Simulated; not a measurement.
Reaction (ligand exchange at the Sn–S bond): `C[S][Sn][SH]` + NH₃ → `[NH2][Sn][SH]` + CH₃SH

Computed with an electronic-structure code on PBE0-D4/def2-TZVP structures; ΔE is electronic, products minus reactants. CCSD(T)/CBS is the MP2 limit (def2-TZVPP, def2-QZVPP) plus CCSD(T) − MP2 in def2-TZVPP, frozen cores. This one scheme is used for every species. Functionals use def2-TZVPP. B3LYP here is the variant with VWN-RPA as its local correlation; programs differ in this. Elements past krypton have def2 core potentials. For Sn outer-core shells are correlated without core-valence functions, which leaves a few kJ/mol of doubt a bond. Each species was taken in one conformer, which may not be the lowest.

**Question.** Is it downhill or uphill in electronic energy at CCSD(T)/CBS, and by how much? (An estimate is asked.)

**Answer.** Computed: Uphill: ΔE = +63.7 kJ/mol.

**Question.** What do these levels give: PBE-D4, PBE0-D4, B3LYP-D4, ωB97M-V, PBE0, B3LYP, MP2/def2-TZVPP, CCSD/def2-TZVPP, MP2/def2-QZVPP, SCS-MP2/def2-QZVPP, HF/CBS(def2), MP2/CBS(def2)? (Best estimate.)

**Answer.** The calculation gave: PBE-D4 69.5, PBE0-D4 68.5, B3LYP-D4 65.8, ωB97M-V 58.3, PBE0 63.3, B3LYP 56.3, MP2/def2-TZVPP 64.0, CCSD/def2-TZVPP 55.3, MP2/def2-QZVPP 66.4, SCS-MP2/def2-QZVPP 59.7, HF/CBS(def2) 48.4, MP2/CBS(def2) 68.7 kJ/mol.

Largest T1 diagnostic among the species: 0.016.

The D4 term adds +9.5 kJ/mol with B3LYP and +5.3 kJ/mol with PBE0; it sums over pairs of atoms, weighted by their polarisabilities, and B3LYP, whose exchange is more repulsive, gets the larger term. In def2-TZVPP, CCSD(T) changes the Hartree–Fock value by +9.5 kJ/mol (the triples alone add +3.7 kJ/mol) and MP2 changes it by +14.5 kJ/mol.

Wall-clock times of runs on species here (4 to 8 atoms): B97M-V/def2-TZVPP single point (3 runs), 0.9 to 6.5 s each on 2 to 4 threads; B3LYP-D4/def2-TZVPP single point (4 runs), 0.5 to 6.5 s each on 2 to 4 threads; PBE0-D4/def2-TZVP vibrational analysis (3 runs), 7.5 to 80 s each on 2 to 4 threads; MP2/def2-QZVPP single point, 14 s on 2 threads. They ran on AMD EPYC 7R13 or Intel Xeon 6975P-C (where recorded). Some hosts were shared, so the times are rough. The program was a development build.
